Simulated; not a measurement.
`C[SiH](N)[GeH2][NH2]` + `[GaH3]` → `C[SiH](N)[GaH2]` + `[NH2][GeH3]`  (formal exchange of groups at the Si–Ge bond)

Computed with an electronic-structure code on PBE0-D4/def2-TZVP structures; ΔE is electronic, products minus reactants. CBS: MP2 limit from def2 TZ/QZ plus the TZ coupled-cluster correction, frozen cores. Functionals use def2-TZVPP. For Ga, Ge outer-core shells are correlated without core-valence functions, which leaves a few kJ/mol of doubt a bond. Scalar relativity is left out up to krypton. Each species was taken in one conformer, which may not be the lowest.

`C[SiH](N)[GeH2][NH2]`:

Z-matrix (Å, degrees):
```
C
Si 1 1.869
H 1 1.094 2 110.7
H 1 1.092 2 111.1 3 120.2
H 1 1.093 2 110.6 3 -119.2
N 2 1.722 1 111.2 3 -61.7
Ge 2 2.390 1 113.6 3 -174.9
H 2 1.498 1 106.9 3 64.2
H 6 1.010 2 117.1 1 -147.6
H 6 1.007 2 121.9 1 68.4
N 7 1.863 2 103.5 1 117.7
H 7 1.553 2 113.8 1 -5.0
H 7 1.541 2 114.6 1 -128.6
H 11 1.012 7 113.3 2 167.6
H 11 1.012 7 112.6 2 -69.8
```

`[GaH3]`:

```xyz
4

Ga    0.000   -0.001    0.000
H     1.354   -0.742   -0.276
H    -0.898    0.465   -1.199
H    -0.456    0.278    1.475
```

`C[SiH](N)[GaH2]`:

Cartesian coordinates in Å:
```
C 0.424 1.381 -0.975
Si -0.345 0.214 0.272
N 0.713 0.095 1.637
Ga -0.714 -2.020 -0.565
H -0.228 1.498 -1.844
H 0.572 2.372 -0.535
H 1.395 1.015 -1.316
H -1.698 0.789 0.597
H 0.612 -0.682 2.271
H 0.976 0.928 2.142
H -1.174 -2.302 -2.047
H -0.532 -3.287 0.363
```

`[NH2][GeH3]`:

```xyz
7

N    -0.357   -0.623    0.914
Ge    0.069    0.300   -0.624
H     0.348   -1.289    1.196
H    -0.555   -0.023    1.703
H    -1.119    1.223   -0.933
H     1.353    1.158   -0.523
H     0.260   -0.746   -1.733
```

| level | ΔE (kcal/mol) |
| --- | --- |
| PBE-D4 | 1.2 |
| PBE0-D4 | 1.2 |
| HF/def2-QZVPP | -0.3 |
| MP2/def2-QZVPP | 1.6 |

What does CCSD(T)/CBS give? (An estimate is asked.)

Computed: +1.0 kcal/mol. The listed levels differ from it by 0.2, 0.2, -1.3, 0.6 kcal/mol.

Largest T1 diagnostic among the species: 0.013.

The D4 term adds +1.3 kcal/mol with B3LYP and +0.7 kcal/mol with PBE0; it sums over pairs of atoms, weighted by their polarisabilities, and B3LYP, whose exchange is more repulsive, gets the larger term. In def2-TZVPP, CCSD(T) changes the Hartree–Fock value by +1.4 kcal/mol (the triples alone add +0.3 kcal/mol) and MP2 changes it by +2.0 kcal/mol.

B3LYP here is the variant with VWN-RPA as its local correlation; programs differ in this.

CCSD(T)/CBS has its own doubt, a few kJ/mol and more with outer-core shells, so smaller differences from it don't rank the levels.

Wall-clock times of runs on species here (4 to 15 atoms): PBE-D4/def2-TZVPP single point (4 runs), 0.8 to 3.6 s each on 2 to 4 threads, plus one NVIDIA H100 GPU for one of the runs; PBE0-D4/def2-TZVPP single point (4 runs), 0.75 to 4.2 s each on 2 to 4 threads, plus one NVIDIA H100 GPU for one of the runs; MP2/def2-QZVPP single point (3 runs), 8.5 to 30 s each on 2 to 4 threads, plus one NVIDIA H100 GPU for one of the runs; CCSD(T)/def2-QZVPP single point, 29 s on 2 threads; PBE0-D4/def2-TZVP relaxation (4 runs), 2.3 to 73 s each on 2 to 4 threads, plus one NVIDIA H100 GPU for one of the runs; PBE0-D4/def2-TZVP vibrational analysis (3 runs), 14 s to 2.8 min each on 2 to 4 threads. They ran on AMD EPYC 7R13 or Arm Neoverse V1 (where recorded). Some hosts and some GPUs were shared with other jobs. The program was a development build.
